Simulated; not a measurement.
Question: The table gives one normalised radial function P(r) = r R(r) of Am2+ in [Rn] 5f6 7p1 (r in bohr). Calculated with a radial shooting solver on a logarithmic mesh with Libxc functionals: scalar-relativistic Kohn-Sham, r2SCAN, spin-polarised, spherical densities, finite nucleus; open shells are filled with parallel spins first (spin-orbit coupling, left out, can overturn this in heavy ions); meta-GGA in the generalised Kohn-Sham scheme; Fermi nuclear charge, rms radius 5.9048 fm.

r         P
0.001923   0.0000
0.002257   0.0000
0.002648   0.0000
0.003108   0.0000
0.003647   0.0000
0.00428    0.0000
0.005023   0.0000
0.005894   0.0000
0.006917   0.0000
0.008117   0.0001
0.009526   0.0001
0.01118    0.0002
0.01312    0.0004
0.01539    0.0007
0.01807    0.0013
0.0212     0.0022
0.02508    0.0039
0.02943    0.0066
0.03454    0.0110
0.04053    0.0181
0.04756    0.0292
0.05581    0.0462
0.06549    0.0712
0.07686    0.1065
0.09019    0.1541
0.1058     0.2144
0.1242     0.2854
0.1458     0.3607
0.1711     0.4290
0.2007     0.4744
0.2356     0.4782
0.2764     0.4226
0.327      0.2890
0.3837     0.0929
0.4503    -0.1522
0.5285    -0.4148
0.6202    -0.6543
0.7278    -0.8336
0.854     -0.9301
1.002     -0.9412
1.176     -0.8820
1.38      -0.7747
1.62      -0.6427
1.901     -0.5036
2.23      -0.3707
2.618     -0.2545
3.072     -0.1626
3.605     -0.0966
4.264     -0.0508
5.004     -0.0243
5.872     -0.0100
6.891     -0.0035
8.087     -0.0010
9.49      -0.0002
11.14     0.0000
13.07     0.0000

Which n and l does it have? It may be an empty orbital.

Answer: n = 5, l = 3: the number of nodes gives n - l - 1 = 1, the rise at small r (about r^(l+1), flatter next to the nucleus through relativity) gives l, and the extent must fit the shell. The curve is that of 5f down; the table hardly tells the two spins apart. 5f down (empty): eigenvalue -19.365 eV, 1 radial node at r = 0.409 bohr, <r> = 1.27 bohr, 90 % of the charge inside 2.05 bohr.

Time and hardware: the calculation behind this took 0.47 s (wall time) on one thread (processor not recorded).
